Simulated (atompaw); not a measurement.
# How hard is this copper PAW (atompaw) potential?

```
Element                 : copper
Generator               : atompaw 4.2.0.5
Type                    : PAW
Functional              : PBE
Relativity              : scalar-relativistic
Frozen core             : [Ne] 3s2
Valence charge          : 17
Reference configuration : 3p6 3d10 4s1 4p0
Partial waves           : 4s (bound): rc 2.16 bohr; 4s channel at 4.3 Ry: rc 2.16 bohr; 3p (bound): rc 0.86 bohr; 4p (bound, empty): rc 2.16 bohr; 3d (bound): rc 0.82 bohr; 3d channel at 4.6 Ry: rc 0.82 bohr
Local potential         : bessel scheme, radius 1.64 bohr
Core correction         : smooth core density matched at 1.20 bohr
Augmentation charge     : sinc compensation charge, radius 1.94 bohr; PAW radius 2.16 bohr; waves and projectors: custom rrkj gramschmidtortho
```

The pseudo-atom Hamiltonian at the reference potential is diagonalised in spherical Bessel functions j_l(qr) that vanish at 20 bohr, with q² up to the cutoff. All-electron valence levels (Ry): 4s -0.3388, 3p -5.3025, 4p -0.0512, 3d -0.3703.

Q: How do the lowest levels (Ry) of each channel move with the cutoff, and are there ghosts?

A:

```csv
cutoff (Ry),s #1,p #1,p #2,d #1,d #2,f #1,f #2,Σ f·Δε (mRy)
8,-0.3387,-0.0511,0.0553,0.0628,0.1516,0.1119,0.2395,35839.1
18,-0.3388,-0.0511,0.0553,0.0627,0.1507,0.1119,0.2395,35837.4
35,-0.3388,-3.9756,-0.0511,0.0624,0.1492,0.1119,0.2395,12288.7
55,-0.3388,-5.0228,-0.0511,0.0616,0.1420,0.1119,0.2395,5996.6
90,-0.3388,-5.2917,-0.0511,-0.1867,0.0645,0.1119,0.2395,1900.3
140,-0.3388,-5.3017,-0.0511,-0.3652,0.0639,0.1119,0.2395,55.2
230,-0.3388,-5.3025,-0.0511,-0.3696,0.0639,0.1119,0.2395,6.1
400,-0.3388,-5.3026,-0.0511,-0.3702,0.0639,0.1119,0.2395,0.0
```

Result: no extra level below or beside the all-electron valence levels (s, p, d, f tested); 10 mRy is reached at 230 Ry and 1 mRy at over 300 Ry.

Cost: the atompaw run behind this took 4.6 s on one thread (processor not recorded).
